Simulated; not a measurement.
Species: Ac85+. Configuration: [He] 2s2. All-electron calculation, Dirac Kohn-Sham, PBE, spin-unpolarised, spherical densities, finite nucleus; Fermi nuclear charge, rms radius 5.6697 fm. Program: a radial shooting solver on a logarithmic mesh with Libxc functionals.

Normalised radial functions P(r) = r R(r) (large component), r in bohr:

```
   r/bohr * 2s1/2, o 2p1/2, + 2p3/2 (the largest magnitude, 4.31, reaches the edge; | marks zero, & curves that meet)
0.0006217                             +o   *
0.0006788                             +o   *
0.0007472                             +o    *
0.0008225                             +o    *
0.0008982                             +o    *
0.0009887                             +o     *
  0.00108                             +o     *
 0.001188                             +o      *
 0.001308                             +o      *
 0.001429                             +o       *
 0.001572                             + o      *
 0.001731                             + o       *
  0.00189                             + o       *
 0.002081                             + o        *
  0.00229                             |+o        *
 0.002501                             |+ o        *
 0.002753                             |+ o        *
 0.003006                             |+ o         *
 0.003309                             |+  o        *
 0.003642                             |+  o         *
 0.003977                             | + o         *
 0.004378                             | +  o        *
 0.004819                             | +  o         *
 0.005263                             |  +  o        *
 0.005793                             |  +   o       *
 0.006377                             |  +   o       *
 0.006963                             |   +   o     *
 0.007665                             |    +   o    *
  0.00837                             |    +    o   *
 0.009213                             |     +    o *
  0.01014                             |      +    &
  0.01107                             |       + *  o
  0.01219                             |        &    o
  0.01342                             |      *  +     o
  0.01465                             |    *      +    o
  0.01613                             | *          +    o
  0.01761                             *             +     o
  0.01939                          *  |               +    o
  0.02134                       *     |                 +    o
   0.0233                    *        |                  +    o
  0.02565                 *           |                    +   o
  0.02824             *               |                     +   o
  0.03083           *                 |                      +   o
  0.03394        *                    |                       +  o
  0.03736     *                       |                        + o
   0.0408    *                        |                         +o
  0.04491   *                         |                         &
  0.04904  *                          |                        &
  0.05398   *                         |                      o +
  0.05942    *                        |                    o +
  0.06489     *                       |                  o  +
  0.07142       *                     |                o  +
  0.07862          *                  |             o  +
  0.08585             *               |           o  +
   0.0945                *            |        o  +
    0.104                   *         |      o  +
   0.1136                     *       |    o  +
    0.125                        *    |   o +
   0.1365                         *   |  o+
   0.1503                           * | o+
   0.1654                            *|o+
   0.1807                            *|&
   0.1989                             &+
```

2s1/2: eigenvalue -29777 eV, 1 radial node at r = 0.0175 bohr, <r> = 0.0572 bohr, 90 % of the charge inside 0.0900 bohr. 2p1/2 (empty): eigenvalue -29495 eV, 0 radial nodes, <r> = 0.0461 bohr, 90 % of the charge inside 0.0774 bohr. 2p3/2 (empty): eigenvalue -25892 eV, 0 radial nodes, <r> = 0.0552 bohr, 90 % of the charge inside 0.0891 bohr.

Time and hardware: the run behind this took 0.04 s of wall time on one thread (processor not recorded).
